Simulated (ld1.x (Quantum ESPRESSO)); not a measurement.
**PBEsol ultrasoft dataset for uranium (U), scalar-relativistic all-electron reference.**

ld1.x (Quantum ESPRESSO) 7.5 was run on this input:

```
&input
   title='U', zed=92., rel=1, dft='PBESOL', iswitch=3,
   config='[Rn] 5f3 6d1 7s1.5 7p0',
   nld=4, rlderiv=5.05, eminld=-6.0, emaxld=5.0, deld=0.02
 /
 &inputp
   pseudotype=3, tm=.true., lloc=-1, rcloc=1.85,
   nlcc=.true., new_core_ps=.true.,
   which_augfun='PSQ', rmatch_augfun_nc=.true.,
   file_pseudopw='U.UPF', file_wfcaegen='ae.wfc', file_wfcncgen='nc.wfc', file_beta='beta', file_chi='chi', file_wfcusgen='us.wfc'
 /
8
6S  1  0   2.00   0.00  1.85  2.35  0.0
7S  2  0   1.50   0.00  1.85  2.35  0.0
6P  2  1   6.00   0.00  2.50  3.25  0.0
7P  3  1   0.00   0.00  2.50  3.25  0.0
6D  3  2   1.00   0.00  3.35  4.65  0.0
6D  3  2   0.00   1.55  3.35  4.65  0.0
5F  4  3   3.00   0.00  1.50  1.75  0.0
5F  4  3   0.00  -0.05  1.50  1.75  0.0
 &test
   configts(1)='5f3 6s2 6p6 6d1 7s1.5 7p0'
 /
```

Command:

```bash
ld1.x < U.in > U.out
```

Resulting log (shortened: banner, matrices, multipoles, cross overlaps and the repeated all-electron block are left out):

```
[... start of the log left out ...]
     s(4F/4F) =  1.000000  <r> =   0.3546  <r2> =    0.1473  r(max) =   0.2839
     s(6P/6P) =  1.000000  <r> =   1.8185  <r2> =    3.7228  r(max) =   1.6132
     s(5F/5F) =  1.000000  <r> =   1.4880  <r2> =    2.7906  r(max) =   1.0679
     s(6D/6D) =  1.000000  <r> =   3.0905  <r2> =   11.2474  r(max) =   2.3767
     s(7S/7S) =  1.000000  <r> =   3.8814  <r2> =   16.9160  r(max) =   3.4151
     s(7P/7P) =  1.000000  <r> =   5.3946  <r2> =   32.8810  r(max) =   4.6099

     ------------------------ End of All-electron run ------------------------

     --------------------- Generating US pseudopotential ---------------------

      Generating local potential from pseudized AE potential:
      Matching radius rcloc =   1.8500

      Local pseudo, rcloc= 1.828 Estimated cut-off energy=     7.43 Ry

      Computing core charge for nlcc:

       r > 1.14 : true rho core
      Core charge pseudized with two Bessel functions
      Integrated core pseudo-charge :  27.50
      Wfc-us  6S rcutus= 2.347  Estimated cut-off energy=    10.14 Ry
      Wfc-us  7S rcutus= 2.347  Estimated cut-off energy=    20.32 Ry
      Wfc-us  6P rcutus= 3.249  Estimated cut-off energy=     8.35 Ry
      Wfc-us  7P rcutus= 3.249  Estimated cut-off energy=    15.62 Ry
      Wfc-us  6D rcutus= 4.610  Estimated cut-off energy=     5.60 Ry
      Wfc-us  6D rcutus= 4.610  Estimated cut-off energy=     7.01 Ry
      Wfc-us  5F rcutus= 1.739  Estimated cut-off energy=    52.14 Ry
           3        1292        1291   99.804315408725273

 %%%%%%%%%%%%%%%%%%%%%%%%%%%%%%%%%%%%%%%%%%%%%%%%%%%%%%%%%%%%%%%%%%%%%%%%%%%%%%
     Error in routine compute_chi (1):
     n is too large
 %%%%%%%%%%%%%%%%%%%%%%%%%%%%%%%%%%%%%%%%%%%%%%%%%%%%%%%%%%%%%%%%%%%%%%%%%%%%%%

     stopping ...
```

The run stopped because near the origin the numerical χ = (ε − T − V_loc)φ did not join its small-r series within 0.05 bohr.

The run took about 0.14 s on one core of a shared server CPU.
